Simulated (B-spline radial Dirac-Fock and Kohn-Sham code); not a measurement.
# Electron momentum distribution of Bh⁹⁵⁺: Compton profiles

System: bohrium as Bh⁹⁵⁺ in the configuration [Ne] 3s2 (predicted ground configuration).

The computed values come from a radial finite-basis atomic code: the impulse approximation on Dirac-Fock densities. pz is in atomic units of momentum; subshell profiles are per electron, for a selection of subshells; open shells are spread over both j values by their weights.

| pz | J total | J 2p1/2 | J 2p3/2 | J 3s1/2 |
| --- | --- | --- | --- | --- |
| 5 | 0.1870 | 0.00963 | 0.0125 | 0.0336 |
| 7 | 0.1726 | 0.00962 | 0.0125 | 0.0273 |
| 10 | 0.1496 | 0.00959 | 0.0124 | 0.0177 |
| 15 | 0.1194 | 0.00941 | 0.0119 | 0.00717 |
| 20 | 0.1011 | 0.00902 | 0.0110 | 0.00394 |
| 30 | 0.07385 | 0.00762 | 0.00817 | 0.00343 |
| 40 | 0.04840 | 0.00578 | 0.00521 | 0.00184 |
| 60 | 0.02044 | 0.00276 | 0.00170 | 0.000229 |
| 100 | 0.006332 | 0.000588 | 0.000182 | 0.000110 |

Q: What is the peak value J(0), and which subshell contributes most to it?

A: J(0) = 0.2055. The 3s1/2 subshell gives the largest part, 41 %.

Mean momentum ⟨p⟩ by subshell (a.u.): 1s1/2 156, 2s1/2 55.7, 2p1/2 70.8, 2p3/2 50.3, 3s1/2 28.8.
